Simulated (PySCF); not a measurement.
**First hyperpolarisability: `FC(F)(F)[SiH2][SiH2]n1cccc1`, C₅H₈F₃NSi₂**

Molfile (atoms numbered from 1):
```
C5H8F3NSi2
     RDKit          3D

 19 19  0  0  0  0  0  0  0  0999 V2000
    3.9396    0.9580    0.3785 F   0  0  0  0  0  0  0  0  0  0  0  0
    3.6591   -0.3374    0.1590 C   0  0  0  0  0  0  0  0  0  0  0  0
    3.9064   -0.5784   -1.1390 F   0  0  0  0  0  0  0  0  0  0  0  0
    4.5292   -1.0600    0.8722 F   0  0  0  0  0  0  0  0  0  0  0  0
    1.8115   -0.7263    0.5926 Si  0  0  0  0  0  4  0  0  0  0  0  0
    0.4821    0.6967   -0.7134 Si  0  0  0  0  0  4  0  0  0  0  0  0
   -1.2074    0.3799   -0.2784 N   0  0  0  0  0  0  0  0  0  0  0  0
   -1.7711   -0.8634   -0.0644 C   0  0  0  0  0  0  0  0  0  0  0  0
   -3.1133   -0.7067    0.1850 C   0  0  0  0  0  0  0  0  0  0  0  0
   -3.3915    0.6882    0.1193 C   0  0  0  0  0  0  0  0  0  0  0  0
   -2.2079    1.3249   -0.1673 C   0  0  0  0  0  0  0  0  0  0  0  0
    1.5876   -2.1674    0.2823 H   0  0  0  0  0  0  0  0  0  0  0  0
    1.6257   -0.4690    2.0482 H   0  0  0  0  0  0  0  0  0  0  0  0
    0.7515    2.1229   -0.3795 H   0  0  0  0  0  0  0  0  0  0  0  0
    0.7293    0.4662   -2.1670 H   0  0  0  0  0  0  0  0  0  0  0  0
   -1.1694   -1.7700   -0.1152 H   0  0  0  0  0  0  0  0  0  0  0  0
   -3.8201   -1.5067    0.3972 H   0  0  0  0  0  0  0  0  0  0  0  0
   -4.3543    1.1718    0.2738 H   0  0  0  0  0  0  0  0  0  0  0  0
   -1.9901    2.3842   -0.2917 H   0  0  0  0  0  0  0  0  0  0  0  0
  1  2  1  0
  2  3  1  0
  2  4  1  0
  2  5  1  0
  5  6  1  0
  6  7  1  0
  7  8  1  0
  8  9  2  0
  9 10  1  0
 10 11  2  0
 11  7  1  0
  5 12  1  0
  5 13  1  0
  6 14  1  0
  6 15  1  0
  8 16  1  0
  9 17  1  0
 10 18  1  0
 11 19  1  0
M  END
```

Method: quadratic response CAM-B3LYP/def2-SVPD first hyperpolarisability, Taylor convention, gas phase (PySCF). Geometry: PBE0-D3(BJ)/def2-SVP.

(1) Give β for the processes computed.

(2) Which lowest excitations, dipole and polarisabilities go with it?

Answers

(1) In au, Taylor convention; the vector part is βᵢ = ⅓ Σⱼ (βᵢⱼⱼ + βⱼᵢⱼ + βⱼⱼᵢ); β∥ is 3/5 of the vector part along the dipole, the dipole points from − to +:
| process | λ (nm) | β vector norm | β∥ | β HRS | depolarisation ratio |
| --- | --- | --- | --- | --- | --- |
| static β(0;0,0) | ∞ | 56.1 | 30.5 | 30.1 | 2.82 |
| second harmonic β(−2ω;ω,ω) | 1907 | 63.6 | 35.0 | 32.9 | 3.00 |
| Pockels β(−ω;ω,0) | 1907 | 58.5 | 31.9 | – | – |
| second harmonic β(−2ω;ω,ω) | 1064 | 83.9 | 47.1 | 40.6 | 3.42 |
| Pockels β(−ω;ω,0) | 1064 | 64.1 | 35.3 | – | – |

(2) S1 5.37 eV (f = 0.005); S2 6.03 eV (f = 0.015); S3 6.04 eV (f = 0.035); dipole 1.19 D; isotropic α 121.6 au static, 122.0 au at 1907 nm, 122.9 au at 1064 nm, 123.2 au at 953.5 nm, 127.0 au at 532 nm.

Timing: the PySCF run behind this (19 atoms in its input) took 2.2 min (wall time) on one thread of Arm Neoverse V1, with a peak memory of 1.4 GiB. The host was shared with other jobs, which can slow a run.
